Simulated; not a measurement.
Correlation energies from several functionals, in hartree. Species: N [He] 2s2 2p3; Br2+ [Ar] 3d10 4s2 4p3; No+ [Rn] 5f14 7s1. Calculated with a radial shooting solver on a logarithmic mesh with Libxc functionals: non-relativistic Kohn-Sham, r2SCAN, spin-polarised, spherical densities, point nucleus; meta-GGA in the generalised Kohn-Sham scheme. Every spin shell is full or empty, so the densities are truly spherical. Functionals are evaluated on that one density, not self-consistently.

functional	N	Br2+	No+
PW92	-0.42656	-3.0379	-10.936
VWN5	-0.42898	-3.0525	-10.979
Chachiyo	-0.41284	-2.9924	-10.826
PBE	-0.17914	-1.6104	-6.5950
PBEsol	-0.21512	-1.8435	-7.3365
PW91	-0.19738	-1.7521	-7.0517
AM05	-0.38034	-2.8086	-10.362
OP (B88)	-0.19367	-1.5434	-5.5455
SCAN	-0.18019	-1.6139	-6.6587
r2SCAN	-0.18127	-1.6264	-6.6635
B95	-0.19093	-1.9436	-8.2475

Run times: 3 timed runs behind this needed 0.07 to 0.24 s of wall time each, on one thread (processor not recorded).
